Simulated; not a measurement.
`B/C=N\BF` + `CB[SiH2]S` → `BS[SiH2]BC` + `C=NBF`  (ligand exchange at a B–C bond)

Calculated with an electronic-structure code (gas phase, PBE0-D4/def2-TZVP geometries, no zero-point term in ΔE). CBS: MP2 limit from def2 TZ/QZ plus the TZ coupled-cluster correction, frozen cores. DFT in def2-TZVPP. B3LYP here is the variant with VWN-RPA as its local correlation; programs differ in this. One conformer a species, not always the lowest. Close contacts that the SMILES don't draw, and that count in the energies: N···B 1.97 Å in `B/C=N\BF`.

`B/C=N\BF`:

Cartesian coordinates in Å:
```
B -0.769 0.652 -0.796
C 0.625 0.116 -1.152
N 0.749 -0.309 0.023
B 0.287 -0.623 1.306
F 0.617 0.152 2.335
H -1.697 -0.089 -0.929
H -0.872 1.749 -0.342
H 1.380 -0.011 -1.927
H -0.320 -1.636 1.483
```

`CB[SiH2]S`:

Z-matrix (Å, degrees):
```
C
B 1 1.547
H 1 1.092 2 114.7
H 1 1.106 2 102.9 3 -113.9
H 1 1.091 2 116.2 3 130.8
Si 2 2.016 1 124.3 3 -153.4
H 2 1.201 1 119.2 3 30.3
S 6 2.149 2 108.6 1 1.6
H 6 1.492 2 110.1 1 122.4
H 6 1.492 2 111.0 1 -119.7
H 8 1.343 6 95.9 2 179.7
```

`BS[SiH2]BC`:

Cartesian coordinates in Å:
```
B -2.353 -0.054 -0.508
S -1.342 0.455 -1.872
Si 0.376 1.297 -0.826
B 1.261 -0.386 -0.178
C 1.105 -0.954 1.255
H -3.389 -0.580 -0.777
H -2.018 0.128 0.623
H 1.133 2.060 -1.854
H -0.122 2.244 0.206
H 1.915 -0.990 -0.984
H 1.120 -2.045 1.313
H 2.033 -0.621 1.755
H 0.280 -0.554 1.846
```

`C=NBF`:

Cartesian coordinates in Å:
```
C -0.083 0.540 -1.191
N 0.002 0.042 -0.062
B 0.077 -0.559 1.167
F 0.352 0.166 2.257
H -1.033 0.922 -1.584
H 0.788 0.626 -1.852
H -0.103 -1.737 1.265
```

(1) Is it downhill or uphill in electronic energy at CCSD(T)/CBS, and by how much? (Estimate.)

(2) What do these levels give: PBE0-D4, ωB97X-V, r2SCAN, B3LYP, SCS-MP2/def2-TZVPP, CCSD/def2-TZVPP? (Best estimate.)

Largest T1 diagnostic among the species: 0.016.

Answers

(1) The calculation gave: Downhill: ΔE = -93.3 kJ/mol.

(2) Computed: PBE0-D4 -93.5, ωB97X-V -93.0, r2SCAN -90.3, B3LYP -97.5, SCS-MP2/def2-TZVPP -94.3, CCSD/def2-TZVPP -95.3 kJ/mol.

In def2-TZVPP, CCSD(T) changes the Hartree–Fock value by +14.1 kJ/mol (the triples alone add +1.9 kJ/mol) and MP2 changes it by +15.6 kJ/mol.

Wall times of runs on species here (7 to 13 atoms): PBE0-D4/def2-TZVPP single point (4 runs), 2.1 to 6.5 s each on 2 to 4 threads; wB97X-V/def2-TZVPP single point (4 runs), 6 to 17 s each on 2 to 4 threads; PBE0-D4/def2-TZVP relaxation (4 runs), 33 s to 2 min each on 2 to 4 threads; PBE0-D4/def2-TZVP vibrational analysis (3 runs), 64 s to 2.7 min each on 2 threads; CCSD(T)/def2-TZVPP single point (4 runs), 36 s to 6 min each on 2 to 4 threads. They ran on various AMD EPYC and Arm Neoverse processors. The hosts were shared, so the times are rough. The program was a development build.
